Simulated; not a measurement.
Ca I, configuration [Ar] 4s1 4p1 (not the ground configuration).

Method: non-relativistic Kohn-Sham, Tao-Mo meta-GGA, spin-polarised, spherical densities, point nucleus; open shells are filled with parallel spins first; meta-GGA in the generalised Kohn-Sham scheme; computed with a radial shooting solver on a logarithmic mesh with Libxc functionals.

Energy parts (hartree):
total: -677.32564
kinetic: 676.71194
electron-nucleus: -1602.63409
Hartree: 284.43033
exchange-correlation: -35.83382

Orbitals (lengths in bohr, moments of r in powers of bohr; <r^-3> diverges for s and p1/2; r(90%) holds 90 % of the orbital's charge):
orbital,occ.,eigenvalue (hartree),<r^-3>,r(90%),<r^4>
1s up,1,-144.7458,-,0.138,0.0001650
1s down,1,-144.7444,-,0.138,0.0001650
2s up,1,-15.22463,-,0.568,0.04429
2s down,1,-15.22378,-,0.568,0.04427
2p up,3,-12.34274,182.5,0.541,0.03703
2p down,3,-12.34132,182.5,0.541,0.03702
3s up,1,-1.78516,-,1.74,3.886
3s down,1,-1.78104,-,1.74,3.909
3p up,3,-1.07792,18.84,1.95,6.360
3p down,3,-1.07350,18.82,1.95,6.266
4s up,1,-0.17392,-,5.87,509.3
4p up,1,-0.08218,0.9822,7.33,1247

The highest occupied level is 4p up at -2.236 eV. The density falls to 0.001 e/bohr^3 at r = 5.26 bohr. Virial ratio -V/T = 2.00091. The electron density at the nucleus is 5327 e/bohr^3.

The run behind this took 0.13 s of wall time on one thread of Arm Neoverse V2. The host was shared, so the time is rough.
